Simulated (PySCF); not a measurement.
A PySCF script (with the pyscf-properties extension) for the NMR shieldings of `NB1CC[CH2][GeH2][CH2]1`, C4H12BGeN, on a GFN2-xTB geometry:

```python
import basis_set_exchange as bse
import numpy as np
from pyscf import gto, dft
from pyscf.prop import nmr

atoms = """
N     2.411715   -0.494234    0.220000
B     1.216095   -0.136468   -0.379252
C     0.142277   -1.258077   -0.737821
C    -0.999343   -1.263382    0.293777
C    -1.864034   -0.007512    0.223946
Ge   -0.786822    1.621063    0.544562
C     0.832103    1.381929   -0.566032
H     2.677124   -1.446788    0.407707
H     3.105305    0.169757    0.521932
H     0.589371   -2.255671   -0.751258
H    -0.296903   -1.096533   -1.725705
H    -1.632749   -2.142341    0.132181
H    -0.571054   -1.352397    1.296838
H    -2.682847   -0.086210    0.941101
H    -2.316364    0.063237   -0.767612
H    -1.561349    2.882983    0.215926
H    -0.435649    1.746863    2.010071
H     0.542992    1.599830   -1.594732
H     1.620331    2.083202   -0.293090
"""
names = dict.fromkeys(["N", "B", "C", "Ge", "H"], "pcSseg-1")
basis = {el: gto.basis.parse(bse.get_basis(n, elements=[el], fmt="nwchem")) for el, n in names.items()}
mol = gto.M(atom=atoms, basis=basis, charge=0, verbose=0)
mf = dft.RKS(mol, xc="PBE0")
mf.grids.level = 2
mf.grids.alignment = dft.numint.BLKSIZE   # the property module wants whole blocks of grid points
mf.conv_tol = 1e-9
mf.kernel()

calc = nmr.RKS(mf)   # GIAO
C = mf.mo_coeff
Co = C[:, mf.mo_occ > 0]
resp = mf.gen_response(singlet=True, hermi=2)
def vind(x):   # induced exchange potential for any number of trial vectors
    d = np.einsum("pi,xij,qj->xpq", C, 2 * x.reshape(-1, C.shape[1], Co.shape[1]), Co, optimize=True)
    return np.einsum("xpq,pi,qj->xij", resp(d - d.transpose(0, 2, 1)), C, Co, optimize=True).ravel()
mo1, _ = nmr.rhf.solve_mo1(calc, with_cphf=vind)
sigma = calc.kernel(mo1)
for i, s in enumerate(sigma):   # ppm
    w = np.linalg.eigvalsh((s + s.T) / 2)
    print("%2d %-2s iso %8.1f  s11 %8.1f  s22 %8.1f  s33 %8.1f" % (i, mol.atom_pure_symbol(i), w.mean(), *w))
```

Question: What does it print?

Answer: 
```
 0 N  iso    164.9  s11     89.2  s22    190.0  s33    215.5
 1 B  iso     56.9  s11     20.1  s22     31.4  s33    119.2
 2 C  iso    161.4  s11    156.5  s22    161.3  s33    166.5
 3 C  iso    156.6  s11    143.4  s22    161.6  s33    164.8
 4 C  iso    170.9  s11    159.0  s22    169.0  s33    184.5
 5 Ge iso   1453.5  s11   1356.1  s22   1431.0  s33   1573.4
 6 C  iso    179.5  s11    164.6  s22    178.0  s33    196.0
 7 H  iso     28.1  s11     22.6  s22     25.4  s33     36.2
 8 H  iso     28.0  s11     22.5  s22     25.8  s33     35.8
 9 H  iso     30.9  s11     26.6  s22     28.8  s33     37.3
10 H  iso     31.0  s11     27.9  s22     29.1  s33     36.1
11 H  iso     29.4  s11     22.9  s22     28.1  s33     37.1
12 H  iso     30.2  s11     26.9  s22     28.8  s33     35.1
13 H  iso     30.6  s11     25.1  s22     28.1  s33     38.5
14 H  iso     30.8  s11     26.4  s22     28.8  s33     37.4
15 H  iso     27.4  s11     21.0  s22     21.6  s33     39.5
16 H  iso     27.8  s11     21.9  s22     22.5  s33     39.1
17 H  iso     31.1  s11     27.0  s22     28.1  s33     38.3
18 H  iso     31.4  s11     26.7  s22     28.6  s33     39.1
```

These numbers come from an equivalent density-fitted implementation of the same equations, which agrees with the script to about 0.01 ppm for H and up to a few tenths of a ppm for heavy atoms, so last digits may differ.

Relativistic effects, spin–orbit coupling among them, are left out; they matter for Ge and for the light atoms bonded to it.

Size and cost of the density-fitted run: 203 basis functions, 71 s wall time on 1 thread of an Arm Neoverse N1, shared host; peak memory 0.93 GiB.
